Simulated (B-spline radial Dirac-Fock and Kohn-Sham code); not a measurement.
## X-ray scattering factor of U²⁵⁺

System: uranium as U²⁵⁺, configuration [Kr] 4d10 4f14 5s2 5p5.

Calculated with a radial finite-basis atomic code, using Dirac-Fock densities. f₀ is the Fourier transform of the spherical electron density, S the Waller-Hartree incoherent function, and s = sin θ/λ. The electron scattering factor follows from the Mott-Bethe formula f_e = 0.023934 Å⁻¹·(Z − f₀)/s².

| s (Å⁻¹) | f₀ | S | f_e (Å) |
| --- | --- | --- | --- |
| 0 | 67.000 | 0.000 | – |
| 0.05 | 66.846 | 0.134 | 240.813 |
| 0.1 | 66.389 | 0.530 | 61.298 |
| 0.15 | 65.640 | 1.164 | 28.040 |
| 0.2 | 64.619 | 2.004 | 16.383 |
| 0.25 | 63.352 | 3.011 | 10.971 |
| 0.3 | 61.870 | 4.143 | 8.013 |
| 0.35 | 60.207 | 5.361 | 6.212 |
| 0.4 | 58.398 | 6.632 | 5.026 |
| 0.45 | 56.480 | 7.929 | 4.198 |
| 0.5 | 54.489 | 9.234 | 3.591 |
| 0.6 | 50.410 | 11.820 | 2.765 |
| 0.7 | 46.380 | 14.328 | 2.228 |
| 0.8 | 42.549 | 16.722 | 1.849 |
| 0.9 | 39.005 | 18.975 | 1.566 |
| 1 | 35.782 | 21.071 | 1.346 |
| 1.1 | 32.881 | 23.011 | 1.169 |
| 1.2 | 30.282 | 24.812 | 1.026 |
| 1.4 | 25.891 | 28.095 | 0.807 |
| 1.6 | 22.418 | 31.081 | 0.651 |
| 1.8 | 19.715 | 33.852 | 0.534 |
| 2 | 17.650 | 36.447 | 0.445 |
| 2.5 | 14.361 | 42.191 | 0.297 |
| 3 | 12.261 | 46.681 | 0.212 |
| 3.5 | 10.422 | 49.991 | 0.159 |
| 4 | 8.750 | 52.481 | 0.125 |
| 5 | 6.348 | 56.076 | 0.082 |
| 6 | 5.136 | 58.586 | 0.058 |

f₀ starts at the number of electrons, 67, and has fallen to half at s ≈ 1.08 Å⁻¹. The sum of ⟨r²⟩ over the electrons is 8.369 bohr². For an ion f_e diverges as s goes to zero, because of the net charge.
